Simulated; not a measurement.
Results at the PBE0-D4/def2-TZVP geometry: HOMO energy (PBE0/def2-TZVPP) -8.26 eV; size of the dipole moment (PBE/def2-TZVPP) 1.96 D; HOMO energy (ωB97M-V/def2-TZVPP) -10.58 eV.

Each molecule was computed in one conformer, which needn't be the lowest.

Q: Which molecule gave them?
A. `C=[C](F)[SbH][CH3]`
B. `CCCCl`
C. `CB[CH2][SbH][GaH][OH]`
D. `O[Si@H]1[SbH][C@@H]1Cl`

A: B. The others give `CB[CH2][SbH][GaH][OH]`: -6.98, 0.88, -8.89; `O[Si@H]1[SbH][C@@H]1Cl`: -6.75, 1.71, -8.68; `C=[C](F)[SbH][CH3]`: -7.17, 1.05, -9.29.

Wall-clock times of runs on species here: PBE0-D4/def2-TZVP vibrational analysis (3 runs), 2.5 to 3.3 min each. They ran on 2 to 4 threads of Arm Neoverse V1 (where recorded). Some shared hosts; development build.
